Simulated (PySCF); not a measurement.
The aim was a calculation of Cl4Ti, triplet, at a GFN2-xTB geometry (such geometries of metal compounds can be far from the true shape) (the multiplicity is a formal guess) with PySCF with CAMB3LYP/STO-3G.

PySCF was given this input:
```python
from pyscf import gto, scf, dft

mol = gto.M(
    atom='''
Ti    0.00025670    0.01043179    0.01991298
Cl    1.75167063   -0.53833503   -1.18923378
Cl    0.62939803    0.50034952    2.06805868
CI   -0.97459407    1.75765139   -0.88960055
Cl   -1.40385797   -1.67884312    0.09210325
''',
    basis='sto-3g',
    charge=0,
    spin=2,
    verbose=5,
)

mf = dft.UKS(mol)
mf.xc = 'camb3lyp'
mf.kernel()
```

What the program printed (banner, timings and long lists left out):

```
Traceback (most recent call last):
  File "input.py", line 3, in <module>
  File "site-packages/pyscf/gto/mole.py", line 119, in M
  File "site-packages/pyscf/gto/mole.py", line 2558, in build
  File "site-packages/pyscf/gto/mole.py", line 394, in format_atom
  File "site-packages/pyscf/gto/mole.py", line 394, in <listcomp>
  File "site-packages/pyscf/gto/mole.py", line 373, in str2atm
  File "site-packages/pyscf/data/elements.py", line 1218, in _atom_symbol
RuntimeError: Unsupported atom symbol CI
```

Question: Diagnose this run.

Answer: The element symbol of atom 4 was typed as CI. The program stops before any SCF cycle: `RuntimeError: Unsupported atom symbol CI`. Mend: type Cl.
```diff
     atom='''
-Ti    0.00025670    0.01043179    0.01991298
-Cl    1.75167063   -0.53833503   -1.18923378
-Cl    0.62939803    0.50034952    2.06805868
-CI   -0.97459407    1.75765139   -0.88960055
-Cl   -1.40385797   -1.67884312    0.09210325
+Ti    0.000257    0.010432    0.019913
+Cl    1.751671   -0.538335   -1.189234
+Cl    0.629398    0.500350    2.068059
+Cl   -0.974594    1.757651   -0.889601
+Cl   -1.403858   -1.678843    0.092103
 ''',
```
The mended run converges to -2661.59848 Eh.
